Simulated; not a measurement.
Reaction R1 + R2 → P1, each structure at its B3LYP-D3(BJ)/def2-TZVP stationary point, reached from a drawn start (curvature not checked).
R1: H4O4Si (SMILES O[Si](O)(O)O), charge 0, multiplicity 1.
P1, ClH5O4Si (SMILES Cl.O[Si](O)(O)O) (charge 0, multiplicity 1):
```xyz
11

Si     0.2100     0.5721     0.0135
O      1.1921     0.2829     1.2802
H      0.8353     0.3824     2.1663
O     -1.2409    -0.1339     0.3859
H     -2.0156     0.2266    -0.0566
O     -0.1296     2.1398    -0.2808
H      0.4978     2.6495    -0.7993
O      0.9147    -0.0410    -1.3177
H      1.1834    -0.9652    -1.2973
Cl    -0.4664    -3.1306    -0.2171
H     -0.9810    -1.9828     0.1230
```
R2, HCl (SMILES Cl) (charge 0, multiplicity 1, Z-matrix in Å and degrees):
```
Cl
H 1 1.2820
```

P less R. No zero-point or thermal terms. One arrangement of each flexible species, with no search for the lowest. No counterpoise correction.

Frozen-core correlation throughout. CBS(a, b) extrapolates the correlation energy as X⁻³ and adds the Hartree–Fock energy of set b.

Run with an electronic-structure code. Each number belongs to the level named beside it.

Estimate the reaction energy that PBE0/def2-TZVPPD returns for this input.

-203 meV

Estimate the reaction energy that MP2/CBS(aug-cc-pV(T+d)Z, aug-cc-pV(Q+d)Z) + ΔCCSD(T)/aug-cc-pV(D+d)Z returns for this input.

-238 meV

Predict the reaction energy from MP2/aug-cc-pV(Q+d)Z.

-254 meV
